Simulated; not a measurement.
A set of 12 reactions (group exchange), with CCSD(T)/CBS values in kJ/mol:

```tsv
reaction	ΔE
`CCO[SiH2]C` + `C[SiH]` → `CC[Si]C` + `C[SiH2]O`	-72.8
`CCCBr` + `C/C=C/C` → `C/C=C/CCCC` + HBr	-7.4
`CO/C=C/[SiH3]` + `COC(O)[SiH3]` → `OC([SiH3])O[SiH3]` + `C/C=C\OC`	-119.3
`[CH3][Ga]([F])[TeH]` + `BC=O` → `O=CB[TeH]` + `[CH3][GaH][F]`	34.7
`CC(S)[SiH2]F` + `C[CH](C)[GaH2]` → `F[SiH2][GaH2]` + `CC(C)C(C)S`	6.4
`SC1N=[C]1[GaH2]` + `CC(F)I` → `FC(I)[CH2][GaH2]` + `SC1C=N1`	-6.0
`[CH3][GaH][O][InH2]` + `CCC` → `C[CH2][GaH][CH3]` + `C[O][InH2]`	158.4
`[GaH2][BH][SiH2]I` + `OCS` → `SC[SiH2]I` + `O[BH][GaH2]`	-209.2
`OCB[SiH2]F` + `C=O` → `O=CB[SiH2]F` + CH₃OH	-6.6
`N/C=C(\F)[SiH3]` + `[SiH3]Br` → `[SiH3][SiH2]Br` + `N/C=C\F`	3.5
`[NH2][InH][CH2][SeH]` + CH₄ → `CC[SeH]` + `[NH2][InH2]`	34.7
`CCOC(=O)C(F)(F)F` + `C[O][In]([F])[F]` → `[F][In]([F])[O]CC(F)(F)F` + `CCOC=O`	-53.1
```

Program: an electronic-structure code. Geometries: PBE0-D4/def2-TZVP. ΔE: electronic, gas phase. CBS: MP2 limit from def2 TZ/QZ plus the TZ coupled-cluster correction, frozen cores. This one scheme is used for every species. Double bonds are as drawn, so ΔE can hold a change between cis and trans. DFT in def2-TZVPP. B3LYP here is the variant with VWN-RPA as its local correlation; programs differ in this. def2 core potentials past Kr. For Br, Ga, I, In, Se, Te outer-core shells are correlated without core-valence functions, which leaves a few kJ/mol of doubt a bond. Scalar relativity is left out up to krypton. Each species was taken in one conformer, which may not be the lowest. Close contacts that the SMILES don't draw, and that count in the energies: Ga···S 2.84 Å in `SC1N=[C]1[GaH2]`; Ga···I 3.02 Å in `FC(I)[CH2][GaH2]`; I···B 2.59 Å in `[GaH2][BH][SiH2]I`; H···B 1.47 Å in `OCB[SiH2]F`.

(1) Give the mean, mean absolute and largest difference (level minus CCSD(T)/CBS, kJ/mol) for: PBE-D4, PBE0-D4, B3LYP-D4, PBE, PBE0, B3LYP, HF/def2-TZVPP, MP2/def2-TZVPP, SCS-MP2/def2-TZVPP, CCSD/def2-TZVPP, HF/def2-QZVPP, MP2/def2-QZVPP, SCS-MP2/def2-QZVPP, MP2/CBS(def2). (Best estimate.)

The largest T1 diagnostic in the set is 0.021, for `BC=O` (customary mark 0.02).

CCSD(T)/CBS is a level of theory with its own doubt, and the functionals carry their triple-zeta basis error, so these figures describe this set and don't rank the functionals.

Results:

(1) Computed: 
| level | mean | mean absolute | largest |
| --- | --- | --- | --- |
| PBE-D4 | 1.7 | 7.3 | 20.9 |
| PBE0-D4 | 0.3 | 5.8 | 11.6 |
| B3LYP-D4 | 0.5 | 4.1 | 10.7 |
| PBE | 2.2 | 8.0 | 19.9 |
| PBE0 | 0.8 | 6.4 | -12.1 |
| B3LYP | 1.3 | 5.9 | 14.1 |
| HF/def2-TZVPP | -1.2 | 10.3 | -36.0 |
| MP2/def2-TZVPP | 1.8 | 3.7 | 9.8 |
| SCS-MP2/def2-TZVPP | 1.7 | 4.5 | -9.4 |
| CCSD/def2-TZVPP | -0.4 | 3.2 | 7.9 |
| HF/def2-QZVPP | -1.3 | 10.5 | -36.6 |
| MP2/def2-QZVPP | 1.4 | 4.0 | 9.2 |
| SCS-MP2/def2-QZVPP | 1.2 | 4.1 | -10.2 |
| MP2/CBS(def2) | 1.2 | 4.4 | -9.3 |

Wall-clock times of runs on species here (2 to 21 atoms): PBE-D4/def2-TZVPP single point (48 runs), 0.3 to 11 s each on 2 to 4 threads, plus one NVIDIA H100 GPU for 4 of the runs; B3LYP-D4/def2-TZVPP single point (48 runs), 0.4 to 14 s each on 2 to 4 threads, plus one NVIDIA H100 GPU for 4 of the runs; PBE0-D4/def2-TZVP relaxation (48 runs), 0.85 s to 5.3 min each on 2 to 4 threads, plus one NVIDIA H100 GPU for 5 of the runs; PBE0-D4/def2-TZVP vibrational analysis (44 runs), 1.7 s to 3.4 min each on 2 to 4 threads, plus one NVIDIA H100 GPU for 3 of the runs. They ran on various AMD EPYC, Arm Neoverse and Intel Xeon processors (where recorded). Some hosts and some GPUs were shared, and the program was a development build.
